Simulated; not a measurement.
Reactions of `CB[SiH2][AlH2]`.

Gas-phase electronic energies from the program, PBE0-D4/def2-TZVP geometries. CCSD(T)/CBS is the MP2 limit (def2-TZVPP, def2-QZVPP) plus CCSD(T) − MP2 in def2-TZVPP, frozen cores. This one scheme is used for every species. Functionals use def2-TZVPP. B3LYP here is the variant with VWN-RPA as its local correlation; programs differ in this. For Se outer-core shells are correlated without core-valence functions, which leaves a few kJ/mol of doubt a bond. Scalar relativity is left out up to krypton. One conformer a species, not always the lowest. Close contacts that the SMILES don't draw, and that count in the energies: H···Al 1.82 Å in `[AlH2][SiH2][O][AlH][SiH3]`; H···Al 1.95 Å in `CB[NH][AlH2]`.

| reaction | B3LYP-D4 (kJ/mol) | PBE-D4 (kJ/mol) | r2SCAN-D4 (kJ/mol) | CCSD(T)/CBS(def2) (kJ/mol) |
| --- | --- | --- | --- | --- |
| `CB[SiH2][AlH2]` + `BS` → `B[S][AlH2]` + `CB[SiH3]` | -83 | -67 | -79 | -88 |
| `CB[SiH2][AlH2]` + `C[SiH3]` → `[AlH2][SiH2]BC[SiH3]` + CH₄ | -23 | -24 | -23 | -24 |
| `CB[SiH2][AlH2]` + `[OH][AlH2]` → `[AlH2][O][SiH2][AlH2]` + `BC` | -98 | -68 | -86 | -96 |
| `CB[SiH2][AlH2]` + `[OH][AlH][SiH3]` → `[AlH2][SiH2][O][AlH][SiH3]` + `BC` | -139 | -143 | -157 | -149 |
| `CB[SiH2][AlH2]` + `[NH2][AlH2]` → `CB[NH][AlH2]` + `[AlH2][SiH3]` | -121 | -117 | -124 | -125 |
| `CB[SiH2][AlH2]` + `C=N` → `C=NBC` + `[AlH2][SiH3]` | -129 | -122 | -125 | -116 |
| `CB[SiH2][AlH2]` + `BS` → `BSBC` + `[AlH2][SiH3]` | -74 | -64 | -70 | -78 |
| `CB[SiH2][AlH2]` + `C[SeH]` → `C[Se][AlH2]` + `CB[SiH3]` | -105 | -92 | -102 | -109 |
| `CB[SiH2][AlH2]` + `[SiH3]Cl` → `CB[SiH2][SiH2]Cl` + `[AlH3]` | 5 | 10 | 11 | 9 |
| `CB[SiH2][AlH2]` + `[SiH3]S` → `CBS[SiH3]` + `[AlH2][SiH3]` | -99 | -93 | -97 | -101 |

Largest T1 diagnostic: 0.015, for `BS`.

Wall times of runs on species here (4 to 15 atoms): PBE-D4/def2-TZVPP single point (25 runs), 0.3 to 4.7 s each; r2SCAN-D4/def2-TZVPP single point (25 runs), 0.6 to 9.5 s each; PBE0-D4/def2-TZVP relaxation (25 runs), 0.85 s to 1.7 min each; PBE0-D4/def2-TZVP vibrational analysis (23 runs), 1.7 s to 5 min each. They ran on 2 to 4 threads of various AMD EPYC, Arm Neoverse and Intel Xeon processors (where recorded). Some hosts were shared, so the times are rough. The program was a development build.
